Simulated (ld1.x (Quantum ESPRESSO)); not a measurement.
Logarithmic derivatives: americium, PAW

* Element: americium
* Generator: ld1.x (Quantum ESPRESSO) 7.5
* Type: PAW
* Functional: PBE
* Relativity: non-relativistic
* Frozen core: [Xe] 4f14 5d10
* Valence charge: 17
* Reference configuration: 5f7 6s2 6p6 6d0 7s2 7p0
* Partial waves: 6s (bound): rcut 2.10, rcutus 2.35 bohr; 7s (bound): rcut 2.10, rcutus 2.35 bohr; 6p (bound): rcut 2.90, rcutus 3.55 bohr; 7p (bound, empty): rcut 2.90, rcutus 3.55 bohr; 6d (bound, empty): rcut 2.90, rcutus 3.75 bohr; 6d channel at 0.2 Ry: rcut 2.90, rcutus 3.75 bohr; 5f (bound): rcut 1.25, rcutus 1.40 bohr; 5f channel at 0.1 Ry: rcut 1.25, rcutus 1.40 bohr
* Local potential: all-electron potential smoothed inside 2.75 bohr (lloc = -1)
* Core correction: Bessel-smoothed model core inside 0.90 bohr
* Augmentation charge: BESSEL, radius 1.05 bohr

The phase is arctan(r·u′/u) with u = r·R(r), unwrapped; energies in Ry, scanned from -5 to 5 Ry. A pole is an energy at which the radial function vanishes at the test radius. The pseudo phase is shifted by a multiple of π to meet the all-electron one at the reference energy, and phase errors are pseudo minus all-electron; the curves can meet again beyond the range given. Levels narrower than the energy grid can be missing from the lists of poles.

```
channel  radius (bohr)  reference energy (Ry)  poles, all-electron       poles, pseudo  unbroken range about the reference energy with phases within 0.05 rad  phase error 1 Ry above the reference energy (rad)
      p           4.07                  -0.10          -1.54, 1.50  -1.54, -0.94, 1.16                                                            -0.7 to 0.1                                             -0.071
      d           4.07                  -0.19           0.07, 2.86          0.07, 3.95                                                              below 0.9                                             +0.028
      f           4.07                  -0.68          -0.67, 1.82         -0.67, 1.83                                                              below 3.0                                             +0.000
```

The ghost test of this file was not conclusive. Its overlap operator is not positive definite in a basis up to 400 Ry (lowest eigenvalue s -59.51, p -0.70), so the file is unfit for use: the generalised eigenproblem breaks down once the basis is large enough, and its test numbers describe a broken file.

Phases in the p channel:

| E (Ry) | all-electron | pseudo |
| --- | --- | --- |
| -5.00 | 1.456 | 4.598 |
| -4.48 | 1.449 | 4.591 |
| -3.96 | 1.440 | 4.583 |
| -3.44 | 1.429 | 4.573 |
| -2.92 | 1.414 | 4.559 |
| -2.40 | 1.393 | 4.539 |
| -1.88 | 1.345 | 4.497 |
| -1.36 | -1.752 | 1.408 |
| -0.84 | -1.852 | -1.958 |
| -0.32 | -2.044 | -2.051 |
| 0.20 | -3.237 | -3.318 |
| 0.72 | -4.460 | -4.538 |
| 1.24 | -4.661 | -4.732 |
| 1.76 | -4.753 | -4.845 |
| 2.28 | -4.835 | -5.003 |
| 2.80 | -4.980 | -5.559 |
| 3.32 | -5.773 | -7.212 |
| 3.84 | -7.490 | -7.595 |
| 4.36 | -7.710 | -7.708 |
| 4.88 | -7.787 | -7.763 |

The run behind this took 2.8 s of wall time on one thread (processor not recorded).
